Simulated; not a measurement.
Input:

Input:
```yaml
crystal:
  periodic: [false, false, false]
  atoms:
    - {symbol: F, position_ang: [2.27473807, -0.27201736, -0.01841880]}
    - {symbol: B, position_ang: [1.06402718, -0.12723833, -0.00861554]}
    - {symbol: B, position_ang: [-0.68855888, 0.08233914, 0.00557533]}
    - {symbol: F, position_ang: [-1.10369992, 1.29599113, 0.10199446]}
    - {symbol: F, position_ang: [-1.37963165, -0.99902978, -0.08188666]}
basis:
  gaussian:
    orbitals: STO-3G
total_charge: 1
magnetization: {spin_polarized: false}
correlation: {method: ccsd_t, electrons: outside_noble_gas}
```

Problem. Which total energy does the run end on?

Solution. -342.97539 Eh (CCSD(T)/STO-3G). The basis has 25 functions.
